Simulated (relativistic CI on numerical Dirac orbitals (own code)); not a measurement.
Electric-dipole lines of U⁵⁺

These numbers are calculated, not measured: Dirac-Coulomb-Breit CI, orbitals from a KLI potential per configuration, model QED (radiative potential, 1s self-energy scaled to tabulated hydrogen-like ionisation energies), valence Slater integrals scaled by 0.85, P86 correlation energy added to each configuration (own radial code, finite nucleus).

CI space (outside the closed core [Xe] 4f14 5d10): 5f6s²6p⁶, 6s²6p⁶6d, 6s²6p⁶7s, 5f6s²6p⁵6d, 5f²6s²6p⁵, 6s²6p⁶5g, 6s²6p⁶7p, 5f6s²6p⁵6f, 6s²6p⁶7d, 6s²6p⁶8s, 6s²6p⁶6f, 5f6s²6p⁵7s, 5f6s6p⁶6d, 6s²6p⁶8p. Double excitations out of closed p, d and f shells are left out; levels of such configurations are missing from the list, as are those of other unlisted configurations, and high levels can miss mixing partners.

```tsv
λ vac (Å)	Lower	Upper	A (s⁻¹)	E lower (cm⁻¹)	E upper (cm⁻¹)
331.16	5f6s²6p⁶ ²F°7/2 [2]	5f6s²6p⁵6d ²G9/2 [199]	2.77e+10	7119	309089
383.31	5f6s²6p⁶ ²F°7/2 [2]	5f6s²6p⁵7s ²D5/2 [166]	1.56e+10	7119	268005
386.07	5f6s²6p⁶ ²F°7/2 [2]	5f6s²6p⁵7s ²F7/2 [165]	1.54e+10	7119	266140
389.37	5f6s²6p⁶ ²F°7/2 [2]	5f6s²6p⁵7s ⁴F9/2 [163]	1.12e+10	7119	263944
389.77	5f6s²6p⁶ ²F°5/2 [1]	5f6s²6p⁵7s ²F5/2 [160]	1.77e+10	0	256560
392.43	5f6s²6p⁶ ²F°5/2 [1]	5f6s²6p⁵7s ⁴F7/2 [158]	1.41e+10	0	254822
395.77	5f6s²6p⁶ ²F°7/2 [2]	5f6s²6p⁵7s ²F5/2 [162]	1.25e+10	7119	259789
398.43	5f6s²6p⁶ ²F°5/2 [1]	5f6s²6p⁵7s ²D3/2 [155]	3.84e+10	0	250985
398.68	5f6s²6p⁶ ²F°5/2 [1]	5f6s²6p⁵7s ⁴G7/2 [154]	1.19e+10	0	250828
401.41	5f6s²6p⁶ ²F°7/2 [2]	5f6s²6p⁵7s ²G9/2 [159]	1.90e+10	7119	256242
410.66	5f6s²6p⁶ ²F°5/2 [1]	5f6s²6p⁵7s ⁴D3/2 [148]	1.31e+10	0	243511
413.48	5f6s²6p⁶ ²F°7/2 [2]	5f6s²6p⁵7s ⁴D5/2 [153]	2.04e+10	7119	248969
420.82	5f6s²6p⁶ ²F°7/2 [2]	5f6s²6p⁵6d ²G9/2 [150]	2.17e+10	7119	244753
421.36	5f6s²6p⁶ ²F°7/2 [2]	5f6s²6p⁵6d ²F7/2 [149]	2.97e+10	7119	244446
421.68	5f6s²6p⁶ ²F°5/2 [1]	5f6s²6p⁵6d ²F5/2 [145]	2.84e+10	0	237147
421.95	5f6s²6p⁶ ²F°5/2 [1]	5f6s²6p⁵6d ²G7/2 [144]	2.22e+10	0	236996
512.59	6s²6p⁶6d ²D3/2 [3]	6s²6p⁶6f ²F°5/2 [168]	1.90e+10	88158	283246
534.25	6s²6p⁶6d ²D5/2 [4]	6s²6p⁶6f ²F°7/2 [169]	1.96e+10	96820	283999
832.22	6s²6p⁶6d ²D5/2 [4]	6s²6p⁶7p ²P°3/2 [112]	4.07e+09	96820	216981
1181.5	5f²6s²6p⁵ ⁴I°15/2 [17]	5f6s²6p⁵6d ⁴H13/2 [86]	1.06e+09	122366	207002
```

Terms are leading LS components. Brackets give the number of a level in order of energy, since labels repeat. The list gives strong lines, with weight on those to low levels, without lines whose two gauges differ by over a factor of 2.5, among the lowest 200 of 405 levels, so that lines to higher ones, which can be the strongest, are missing. Levels whose partners in the same complex of configurations lie outside the list can be far off, and so can their lines. Rates are taken at the computed energies, electric ones in the length gauge.

At this charge configurations can still be misplaced by up to about 7 % of their energy. Levels and lines within the n = 5 or 6 shells can be off by up to 10 % or somewhat more, and those that change n by about 2 %, since core polarisation is missing. 6 of the 6 excited levels that our extract of the measured tables holds in this range could be paired (the sources list more); they are missed by 2147 cm⁻¹ on average and 3690 at most, and levels without a partner can miss by more. Levels that differ in their count of f electrons can be misplaced by several ten thousand cm⁻¹, since the correlation energy of f electrons is missing or only estimated; rates across such gaps can be off by orders of magnitude.

LS names give the leading component of a level, which can be under half, so a name can repeat, a term be missing and a line seem to break the LS rules.

The calculation behind this took 2.4 s of wall time on one thread of Intel Xeon Platinum 8488C (Sapphire Rapids). The host was shared, so the time is rough.
